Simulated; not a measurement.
Q: The mean radii <r> (bohr) of the occupied orbitals of an atom or ion are listed with their occupations. All-electron calculation, scalar-relativistic Kohn-Sham, SOGGA, spin-unpolarised, spherical densities, finite nucleus; Fermi nuclear charge, rms radius of each element as measured or else 0.836 A^(1/3) + 0.57 fm. Program: a radial shooting solver on a logarithmic mesh with Libxc functionals.

orbital  occ.      <r>
1s          2  0.01457
2s          2  0.06122
2p          6  0.05640
3s          2   0.1579
3p          6   0.1611
3d         10   0.1463
4s          2   0.3440
4p          6   0.3688
4d         10   0.3843
4f         14   0.3877
5s          2   0.7318
5p          6   0.8256
5d         10   0.9960
6s          2    1.674
6p          6    2.094
7s          2    4.732

Name the element and its charge.

A: Z = 88, radium, charge 0: Ra in [Rn] 7s2. The 1s radius gives Z: for a bare nucleus <r> = (2 gamma + 1)/(2Z) with gamma = sqrt(1 - (Z/c)^2), 0.01439 bohr for Z = 88, and screening makes it slightly larger (0.01457 here). The occupations add up to 88, and the charge is Z minus that.

Cost: the calculation behind this needed 0.17 s (wall time) on one thread (processor not recorded).
